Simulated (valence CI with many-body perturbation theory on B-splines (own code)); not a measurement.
# Cm89+ in brief

Calculated by configuration interaction combined with many-body perturbation theory (CI+MBPT): five valence electrons over a frozen Dirac-Fock core [He], radial functions for each j: 9 s, 9 p, 8 d, 6 f, 3 g, 1 h, with the one-electron correlation potential Σ1, the two-electron term Σ2, the three-electron term Σ3, Breit, model QED; selected CI, second order for the rest, scaled by the run's own slope (own B-spline code, finite nucleus).

No measured spectrum was set against this ion. As an estimate, large intervals hold to a few tenths of a per cent, small ones and those within an open d or f shell to about a per cent. Among the levels kept, up to 1900 cm⁻¹ of a level comes from second order outside the variational space, and about a tenth of that is noise between levels of different J, which matters for small intervals.

Levels are named by their leading jj configuration (3d3/2^4 stands for four electrons in 3d with j = 3/2), which in mixed levels can hold well under half, so a name can repeat and another be missing.

Rates and lifetimes use the calculated energies. Strong lines usually hold to 10 to 20 %, long lifetimes can be off by a factor of two.

(1) What is the ground level?

(2) How well does LS coupling describe the low levels?

(3) What are the static dipole polarisabilities of the lowest levels?

(4) What is the ionisation energy?

(5) Among levels below 1539.7 Ry, which E1 lines absorb most strongly from the ground level?

(6) Where does the other parity begin?

(7) Name the longest-lived excited levels whose lifetime is computed, and their main decay.

Answers

(1) (2s^2 2p1/2^2 2p3/2) J=3/2, composition 50 % 2s2.2p3 2P° + 28 % 2s2.2p3 2D° + 23 % 2s2.2p3 4S°, g = 1.277.

(2) Among the lowest 20 levels the leading LS term, summed over configurations, holds 64 % on average. For single configurations the figures are 64 % in LS and 100 % in jj coupling. Terms mix most in the J = 3/2 level at 1192.4 Ry, where the leading one holds 36 %.

(3) (2s^2 2p1/2^2 2p3/2) J=3/2 1.38e-05 (tensor 2.2e-06) bohr³, of which the core gives 5.74e-08.

(4) 29136 eV; NIST lists 29100 ± 300 eV (theoretical).

(5) to (2s^2 2p1/2^2 3d5/2) J=5/2 at 0.07429 nm, f = 0.541; to (2s 2p1/2^2 2p3/2^2) J=3/2 at 0.2223 nm, f = 0.221; to (2s 2p1/2^2 2p3/2 3p1/2) J=5/2 at 0.06145 nm, f = 0.141.

(6) At (2s 2p1/2^2 2p3/2^2) J=5/2, 398.3 Ry.

(7) (2s^2 2p1/2 2p3/2^2) J=5/2 at 360.3 Ry lives 5.47 ps, mostly by M1 to (2s^2 2p1/2^2 2p3/2) J=3/2.

Run time: the calculation behind this took 22 s of wall time on one thread of Arm Neoverse V2. The host was shared with other jobs.
